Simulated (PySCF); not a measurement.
**Electric field gradients and quadrupole coupling constants**

Compound: C6H13NO2Si.
Cartesian coordinates in Å at the GFN2-xTB level; atoms count from 1:
```
atom  x, y, z in Å
C1     4.688    0.512   -0.599
C2     3.922   -0.542   -0.812
O3     2.593   -0.604   -0.656
Si4    1.521    0.546   -0.176
C5    -0.086   -0.464   -0.267
C6    -1.094    0.519    0.220
O7    -0.733    1.666    0.458
N8    -2.373    0.124    0.383
C9    -2.815   -1.230    0.153
C10   -3.350    1.047    0.916
H11    4.272    1.444   -0.266
H12    5.749    0.461   -0.754
H13    4.333   -1.488   -1.149
H14    1.532    1.653   -1.127
H15    1.826    0.957    1.191
H16   -0.322   -0.778   -1.283
H17   -0.078   -1.360    0.352
H18   -2.383   -1.629   -0.764
H19   -3.899   -1.234    0.055
H20   -2.539   -1.888    0.984
H21   -4.155    1.208    0.196
H22   -3.772    0.662    1.847
H23   -2.844    1.991    1.109
```

Field gradients from the PBE0/pcSseg-1 density (PySCF, non-relativistic), principal values in atomic units, ordered |Vxx| ≤ |Vyy| ≤ |Vzz|:

| atom | Vxx | Vyy | Vzz |
| --- | --- | --- | --- |
| O3 | -0.7403 | -0.8191 | 1.5594 |
| O7 | 0.5829 | 0.8721 | -1.4549 |
| N8 | 0.4600 | 0.5660 | -1.0259 |

Problem. Find the asymmetry η = (Vxx − Vyy)/Vzz and the couplings χ = eQV/h (234.96 MHz × Q in barn × V in au), with Q(17O) = −0.0256 b, Q(14N) = 0.02044 b.

Solution. 
```
atom         environment  nucleus     η  χzz (MHz)  χxx (MHz)  χyy (MHz)
  O3  silyl ether oxygen      17O  0.05      -9.38       4.45       4.93
  O7        amide oxygen      17O  0.20       8.75      -3.51      -5.25
  N8      amide nitrogen      14N  0.10     -4.927      2.209      2.718
```

Problem. What is Vzz at O3 in SI units (1 au = 9.71736 × 10²¹ V/m²)?

Solution. 1.5594 au = 15.153 × 10²¹ V/m².

Were the hydrogens deuterons (Q(2H) = 0.00286 b), χzz would run from 110 kHz (H15 and H14) to 234 kHz (H12).

Geometry: GFN2-xTB, one conformer, isolated molecule. GFN2-xTB bond lengths can be off by several hundredths of an ångström, more for odd bonds, and the gradients follow them. A larger basis could move these couplings by a tenth or more.

Time and hardware: the PBE0/pcSseg-1 NMR shielding run behind this (23 atoms in its input) took 2.1 min (wall time) on one thread of Arm Neoverse N1, with a peak memory of 1.1 GiB. The host was shared with other jobs.
